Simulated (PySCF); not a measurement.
The same groups moved round the core (benzothiophene ethynyl+boryl). Gas-phase values, no solvent. One relaxed conformer stands for each flexible species; it need not be the lowest. Strings in code marks are SMILES.

The HOMO from two functionals at the same geometries (PBE0-D3(BJ)/def2-SVP), both in PySCF: PBE-D3(BJ)/def2-TZVP and PBE0-D3(BJ)/def2-TZVP. 

| species | PBE0-D3(BJ)/def2-TZVP (eV) |
|---|---|
| `Bc1c(C#C)ccc2ccsc12` | -6.52 |
| `Bc1c(C#C)ccc2sccc12` | -6.66 |
| `Bc1cc(C#C)c2sccc2c1` | -6.58 |
| `C(#C)c1c(B)cc2c(c1)scc2` | -6.52 |

Question: What does PBE-D3(BJ)/def2-TZVP give for each?

Answer: 
- `Bc1c(C#C)ccc2ccsc12`: -5.66
- `Bc1c(C#C)ccc2sccc12`: -5.77
- `Bc1cc(C#C)c2sccc2c1`: -5.72
- `C(#C)c1c(B)cc2c(c1)scc2`: -5.66
Over these rows, drawn at random from the members with no instability flagged (it was tested for open shells, ions and some series alone), PBE minus PBE0-D3(BJ): mean +0.87 eV, from +0.85 eV to +0.88 eV.
